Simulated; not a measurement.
## Molecular dynamics of AsH6N

input.yaml

```yaml
crystal:
  periodic: [false, false, false]
  atoms:
    - { symbol: "N", position_ang: [0.069275, 0.110986, -1.502908] }
    - { symbol: H, position_ang: [0.773851, -0.516619, -1.91482] }
    - { symbol: H, position_ang: [-0.803872, -0.092634, -2.009235] }
    - { symbol: H, position_ang: [0.344113, 1.056633, -1.803637] }
    - { symbol: As, position_ang: [0.32552, 0.288859, 1.553337] }
    - { symbol: H, position_ang: [-1.192502, 0.341383, 1.32177] }
    - { symbol: H, position_ang: [0.36639, -1.222958, 1.280829] }
    - { symbol: H, position_ang: [0.117226, 0.03425, 3.074665] }
basis:
  gaussian: { orbitals: def2-SVP }
hamiltonian:
  xc: pbe
  dispersion: d4
md:
  timestep: 0.5
  n_steps: 100
  ensemble: nvt_langevin
  temperature: 700.0
  initial_velocities: maxwell_boltzmann
  seed: 292231
  friction: 0.005
  temperature_schedule:
    - { n_steps: 25, end_temperature: 700.0 }
    - { n_steps: 75, end_temperature: 10.0 }
scf:
  lower_state_search: "off"
```

Command:

```bash
$ dft run input.yaml --threads 1 --pin off --max-ram 2048MiB --backend cpu --events-out ev --progress --plain --runs-dir out
```

It starts from a relaxed structure.

Output, in part (step lines, the closing report, with atoms numbered from 0):

```
md step     0: t =     0.00 fs  T =   612.5 K (target 700.0 K)  F+E_penalty+E_count = -62408.77236779 eV  E_kin = 0.633374 eV  (16 SCF iters)
md step    97: t =    48.50 fs  T =   296.8 K (target 42.2 K)  F+E_penalty+E_count = -62408.53353382 eV  E_kin = 0.306914 eV  (19 SCF iters)
md step    98: t =    49.00 fs  T =   271.9 K (target 33.0 K)  F+E_penalty+E_count = -62408.50947868 eV  E_kin = 0.281169 eV  (19 SCF iters)
md step    99: t =    49.50 fs  T =   252.4 K (target 23.8 K)  F+E_penalty+E_count = -62408.48734060 eV  E_kin = 0.261010 eV  (19 SCF iters)
md step   100: t =    50.00 fs  T =   239.2 K (target 14.6 K)  F+E_penalty+E_count = -62408.47385072 eV  E_kin = 0.247359 eV  (20 SCF iters)
[... lines left out ...]
Total energy: -62408.47388265 eV, -2293.4691132044 hartree
Atom 0 at     0.110445     0.645905    -1.635777 Å, force     0.751136     0.740173     0.374904 eV/Å
Atom 1 at    -0.196227     0.261158    -2.508487 Å, force    -0.224050    -0.578915    -1.207144 eV/Å
Atom 2 at    -0.737363     0.633486    -1.063578 Å, force    -0.124110     0.452633     0.148108 eV/Å
Atom 3 at     0.363905     1.635920    -1.869633 Å, force    -0.410640    -0.638938     0.443240 eV/Å
Atom 4 at     0.349083     0.179148     1.525415 Å, force     0.019582     2.206933    -0.093067 eV/Å
Atom 5 at    -1.023562     0.593544     0.864538 Å, force     0.472056    -0.241467     0.296334 eV/Å
Atom 6 at    -0.092319    -1.180715     1.762810 Å, force    -0.658956    -1.797649     0.221984 eV/Å
Atom 7 at    -0.240076     0.622259     2.908197 Å, force     0.174982    -0.142770    -0.184360 eV/Å
Dipole moment:    -0.269004     0.107339    -0.241260 e Å
```

The steps, from the saved trajectory:

```
time (fs)  T (K)  potential energy less start (eV)
      0.0    612                             0.000
      1.5    567                             0.041
      3.0    506                             0.130
      4.5    482                             0.187
      6.0    473                             0.188
      7.5    468                             0.156
      9.0    465                             0.119
     10.5    449                             0.117
     12.0    415                             0.130
     13.5    429                             0.117
     15.0    440                             0.090
     16.5    412                             0.089
     18.0    364                             0.119
     19.5    331                             0.155
     21.0    313                             0.171
     22.5    289                             0.175
     24.0    303                             0.198
     25.5    270                             0.247
     27.0    245                             0.265
     28.5    292                             0.218
     30.0    334                             0.175
     31.5    351                             0.166
     33.0    320                             0.203
     34.5    258                             0.269
     36.0    278                             0.275
     37.5    314                             0.236
     39.0    293                             0.252
     40.5    222                             0.311
     42.0    219                             0.325
     43.5    223                             0.305
     45.0    264                             0.272
     46.5    305                             0.227
     48.0    311                             0.220
     49.5    252                             0.285
```

All steps were run. The schedule's set-point averaged 240 K over the second half and the system 280 K, so it lags behind the ramp. A run of 0.05 ps of so small a system gives no equilibrium averages.

The same pairs are bonded in the first frame and the last. Pairs count as bonded within 1.25 times the sum of covalent radii (0.12 Å more for H–H).

Last frame:

```xyz
8
Properties=species:S:1:pos:R:3
N 0.110 0.646 -1.636
H -0.196 0.261 -2.509
H -0.737 0.633 -1.064
H 0.364 1.636 -1.870
As 0.349 0.179 1.525
H -1.024 0.594 0.865
H -0.092 -1.181 1.763
H -0.240 0.622 2.908
```

The run took 54 s on 1 thread of Intel(R) Xeon(R) 6975P-C (Granite Rapids), with other jobs on the host, peak memory 0.12 GiB.
